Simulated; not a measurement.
Results of a calculation; reference values are marked as such.
Trend from Tl2+ to U2+: ionisation energy by Delta-SCF between NIST ground configurations, and size. Level of theory: Dirac Kohn-Sham, LDA (Slater exchange, Perdew-Wang correlation), spin-unpolarised, spherical densities, finite nucleus; open shells are shared between the two j in proportion to 2j + 1; Fermi nuclear charge, rms radius of each element as measured or else 0.836 A^(1/3) + 0.57 fm (a radial shooting solver on a logarithmic mesh with Libxc functionals).

| species | configuration | IE (eV) | NIST (eV) | kind | -e(HOMO) (eV) | outermost | <r> outermost (bohr) |
|---|---|---|---|---|---|---|---|
| Tl2+ | [Xe] 4f14 5d10 6s1 | 30.580 | 29.852 | exp. | 25.798 (6s1/2) | 6s1/2 | 2.26 |
| Pb2+ | [Hg] | 32.853 | 31.937 | exp. | 27.846 (6s1/2) | 6s1/2 | 2.17 |
| Bi2+ | [Hg] 6p1 | 23.932 | 25.571 | exp. | 18.811 (6p3/2) | 6p3/2 | 2.68 |
| Po2+ | [Hg] 6p2 | 26.114 | 27 | semi-emp. | 20.601 (6p3/2) | 6p3/2 | 2.54 |
| At2+ | [Hg] 6p3 | 28.225 | 26.58 | semi-emp. | 22.324 (6p3/2) | 6p3/2 | 2.42 |
| Rn2+ | [Hg] 6p4 | 30.301 | 29 | semi-emp. | 24.005 (6p3/2) | 6p3/2 | 2.31 |
| Fr2+ | [Hg] 6p5 | 32.360 | 34 | semi-emp. | 25.656 (6p3/2) | 6p3/2 | 2.22 |
| Ra2+ | [Rn] | 34.413 | 31 | theory | 27.287 (6p3/2) | 6p3/2 | 2.13 |
| Ac2+ | [Rn] 7s1 | 17.727 | 17.44 | semi-emp. | 14.929 (7s1/2) | 7s1/2 | 3.68 |
| Th2+ | [Rn] 5f1 6d1 | 17.703 | 18.32 | semi-emp. | 13.552 (5f7/2) | 6d5/2 | 2.91 |
| Pa2+ | [Rn] 5f2 6d1 | 18.061 | 18.6 | semi-emp. | 13.940 (6d5/2) | 6d5/2 | 2.84 |
| U2+ | [Rn] 5f4 | 19.457 | 19.8 | exp. | 13.150 (5f7/2) | 6p3/2 | 1.91 |

Reference values: NIST Atomic Spectra Database (exp. = measured, semi-emp. = semi-empirical, theory = theoretical value adopted there). Spin polarisation and multiplet splitting are left out, so open shells lie too high by an amount that depends on their filling. Sharing an open shell by 2j + 1 raises it above the true ground level by a part of the spin-orbit splitting, which enters the differences from NIST.

Beside tabulated values, note that spin-unpolarised runs miss the spin-polarisation part of the exchange energy of open shells.

Cost: 24 timed runs behind this needed 0.22 to 0.43 s of wall time each (median 0.34 s), on one thread (processor not recorded).
